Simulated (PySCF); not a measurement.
**The 2-electron isoelectronic series, non-relativistic**

All values are computed (PySCF 2.14, energy differences of UHF-based or UKS calculations, no spin-orbit coupling). Each ion has its own even-tempered basis scaled to its charge (15s7p4d3f3g for the first); frozen: nothing. Ionisation energies in eV, correlation energies of the ion in mhartree.

| ion | configuration | UHF | MP2 (all electrons) | CCSD (all electrons) | CCSD(T) (all electrons) | CCSDT (all electrons) | FCI (all electrons) | LDA | E_corr MP2 | E_corr CCSD(T) | NIST (with spin-orbit, Breit and QED) |
| --- | --- | --- | --- | --- | --- | --- | --- | --- | --- | --- | --- |
| Os(74+) | 1s2 (1S) | 77296.9 | 77298.2 | 77298.2 | 77298.2 | 77298.2 | 77298.2 | 77212.6 | -45.7 | -45.8 | 83976.18 ± 0.22 (t) |
| Pt(76+) | 1s2 (1S) | 81453.5 | 81454.7 | 81454.7 | 81454.7 | 81454.7 | 81454.7 | 81366.8 | -45.7 | -45.8 | 88955.1 ± 0.3 (t) |
| Hg(78+) | 1s2 (1S) | 85718.9 | 85720.1 | 85720.1 | 85720.1 | 85720.1 | 85720.1 | 85629.7 | -45.7 | -45.8 | 94124.7 ± 0.3 (t) |
| Pb(80+) | 1s2 (1S) | 90093.1 | 90094.3 | 90094.3 | 90094.3 | 90094.3 | 90094.3 | 90001.6 | -45.7 | -45.8 | 99491.8 ± 0.3 (t) |
| Po(82+) | 1s2 (1S) | 94576.2 | 94577.4 | 94577.4 | 94577.4 | 94577.4 | 94577.4 | 94482.3 | -45.7 | -45.9 | 105064.3 ± 0.4 (t) |
| At(83+) | 1s2 (1S) | 96858.5 | 96859.8 | n/a | n/a | n/a | n/a | 96763.4 | -45.7 | n/a | 107930 ± 0.4 (t) |
| Rn(84+) | 1s2 (1S) | 99168.1 | 99169.3 | 99169.3 | 99169.3 | 99169.3 | 99169.3 | 99071.8 | -45.7 | -45.9 | 110846.3 ± 0.5 (t) |
| Ra(86+) | 1s2 (1S) | 103868.8 | 103870.1 | 103870.1 | 103870.1 | 103870.1 | 103870.1 | 103770.2 | -45.7 | -45.9 | 116853.5 ± 0.5 (t) |
| Th(88+) | 1s2 (1S) | 108678.4 | 108679.7 | 108679.7 | 108679.7 | 108679.7 | 108679.7 | 108577.4 | -45.7 | -45.9 | 123091 ± 0.6 (t) |
| U(90+) | 1s2 (1S) | 113596.9 | 113598.1 | 113598.2 | 113598.2 | 113598.2 | 113598.2 | 113493.5 | -45.7 | -45.9 | 129569.9 ± 0.7 (t) |

Each ion has its own basis, so a series isn't perfectly smooth.

NIST values marked (s) are semi-empirical, (t) theoretical. Open shells are high-spin determinants of the terms that Hund's rules give.

All relativistic terms are absent from the calculated values; where these lie close to NIST, scalar and spin-orbit shifts of opposite sign can cancel.
